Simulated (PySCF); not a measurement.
Several orderings of computed values.

Species are written as SMILES; each is one conformer at its optimised geometry, gas phase, non-relativistic unless stated. Electronic properties by PySCF.

The conformers computed, where there is a choice (atom-mapped SMILES and torsion angles):
- `[CH2:1]=[CH:2][N:3]([NH2:4])[C:5]([CH3:6])([CH3:7])[CH3:8]`: C1–C2–N3–N4 -12°, C2–N3–C5–C6 74°, H–N4–N3–C2 -45°, H–N4–N3–C2 73°
- `[F:1][C:2]1=[CH:3][C@H:4]([CH:5]([F:6])[F:7])[CH:8]=[CH:9][O:10]1`: C3–C4–C5–F6 174°
- `[F:1][C:2]1=[C:3]([CH:4]([F:5])[F:6])[CH2:7][CH:8]=[CH:9][O:10]1`: C2–C3–C4–F5 122°
- `[CH2:1]=[CH:2][CH2:3][N:4]([CH3:5])[NH:6][CH2:7][CH3:8]`: C1–C2–C3–N4 128°, C2–C3–N4–C5 165°, C3–N4–N6–C7 92°, N4–N6–C7–C8 175°
- `[CH2:1]=[CH:2][C:3](=[CH2:4])[C:5](=[O:6])[C:7]([F:8])([F:9])[F:10]`: C1–C2–C3–C4 180°, C2–C3–C5–O6 0°, C3–C5–C7–F8 60°
- `[CH3:1][C:2]([CH3:3])([CH2:4][C:5]#[N:6])[SiH2:7][PH2:8]`: C1–C2–C4–C5 63°, C1–C2–Si7–P8 -168°, H–P8–Si7–C2 94°, H–P8–Si7–C2 -173°

The conformers of `CN(C)N1CCCC1`, `CNN1CCCCC1` and `CCSCCSC(F)(F)F` aren't listed.

**Question.** Rank by HOMO energy, highest first (PBE0/pcSseg-1 at GFN2-xTB geometries).
A. `C=CN(N)C(C)(C)C`
B. `CCSCCSC(F)(F)F`
C. `N(C)(N1CCCC1)C`
D. `C1CCCCN1NC`

**Answer.** A (-5.73 eV), C (-5.96 eV), D (-6.40 eV), B (-6.55 eV).

**Question.** Rank by dipole moment, lowest first (PBE0/pcSseg-1 at GFN2-xTB geometries).
A. `C=CCN(C)NCC`
B. `FC1=C[C@H](C(F)F)C=CO1`
C. `C=CC(=C)C(=O)C(F)(F)F`
D. `FC1=C(C(F)F)CC=CO1`

**Answer.** A (0.99 D), B (1.70 D), D (2.46 D), C (3.23 D).

**Question.** By how much do the two ends of that ranking differ?

**Answer.** By 2.24 D, between `C=CC(=C)C(=O)C(F)(F)F` and `C=CCN(C)NCC`.

**Question.** Rank by smallest rotational constant, lowest first (GFN2-xTB).
A. `C=CN(N)C(C)(C)C`
B. `CC(C)(CC#N)[SiH2]P`
C. `N#C[C@@H]1[CH]O[C@H]1C#N` [radical]
D. `C=CC(=C)C(=O)C(F)(F)F`

**Answer.** D (0.789 GHz), B (0.880 GHz), C (1.220 GHz), A (1.332 GHz).

**Question.** Rank by HOMO–LUMO gap, lowest first (PBE0/pcSseg-1 at GFN2-xTB geometries).
A. `FC1=C[C@H](C(F)F)C=CO1`
B. `C1CCN(CC1)NC`
C. `CC(C)(CC#N)[SiH2]P`
D. `CN(C)N1CCCC1`
E. `FC1=C(C(F)F)CC=CO1`
F. `C=CC(=C)C(=O)C(F)(F)F`

**Answer.** F (4.94 eV), E (6.38 eV), A (6.53 eV), D (7.31 eV), C (7.79 eV), B (7.95 eV).

Run times: 10 timed runs behind this (inputs of 11 to 22 atoms) needed 25 s to 2.3 min of wall time each (median 69 s), on one thread of various Arm Neoverse and Intel Xeon processors (where recorded). Some hosts were shared, so the times are rough.
